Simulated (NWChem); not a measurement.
C$_{2}$H$_{6}$Al$_{2}$Cl$_{4}$O$_{2}$; SMILES of its parts C[O][Al]([Cl])[Cl].C[O][Al]([Cl])[Cl]

```xyz
16

Al     0.0000     0.0000     1.3931
Al     0.0000     0.0000    -1.3930
O      1.1413     0.3679     0.0001
C      2.3495     1.1219    -0.0002
H      2.3817     1.7604     0.8942
H      3.2131     0.4417    -0.0037
H      2.3783     1.7654    -0.8911
Cl    -0.3938     1.7549     2.4811
Cl     0.3938    -1.7549     2.4811
O     -1.1413    -0.3679     0.0001
C     -2.3495    -1.1219    -0.0002
H     -2.3783    -1.7654    -0.8911
H     -2.3817    -1.7604     0.8942
H     -3.2131    -0.4417    -0.0037
Cl    -0.3921     1.7553    -2.4811
Cl     0.3921    -1.7553    -2.4811
```
Atoms are numbered in this order, from 1.

Computed with NWChem. Pople sets run with spherical d functions. Geometry: optimised at PBE0/def2-SVP. Not confirmed as a minimum by frequencies. Total energies compare along this basis series because the functional is fixed.

```csv
level,basis functions,energy (Ha),highest occupied level (eV),orbital gap (eV),relative time
TPSS/STO-3G,80,-2527.7334,-5.23,6.86,1
TPSS/3-21G,126,-2543.7700,-7.90,6.42,1
TPSS/6-31G*,176,-2556.4310,-7.63,6.53,2
TPSS/6-31+G*,216,-2556.4426,-7.72,6.33,4
TPSS/6-311G**,264,-2556.6613,-7.78,6.50,4
TPSS/6-311++G**,310,-2556.6714,-7.74,6.32,10
```

Times are rough ratios from one shared machine.
